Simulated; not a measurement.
Values are calculated unless marked as measured or tabulated.
Mg V, 8 electrons, occupied as [He] 2s1.5 2p4 3p0.5 (fractional occupations, a model configuration). Code: a radial shooting solver on a logarithmic mesh with Libxc functionals. Model: Dirac Kohn-Sham, B86b exchange with PBE correlation, spin-unpolarised, spherical densities, finite nucleus; open shells are shared between the two j in proportion to 2j + 1; Fermi nuclear charge, rms radius 3.057 fm.

Spin-orbit splittings of the eigenvalues, e(l+1/2) - e(l-1/2), with zeta = 2 splitting/(2l+1) and mean radii in bohr:

shell  occ.  splitting (eV)  zeta (eV)  <r> j=l-1/2  <r> j=l+1/2
2p        4          0.3732     0.2488       0.5932       0.5947
3p      0.5         0.05674    0.03783        1.952        1.954

Timing: the run behind this took 0.05 s (wall time) on one thread (processor not recorded).
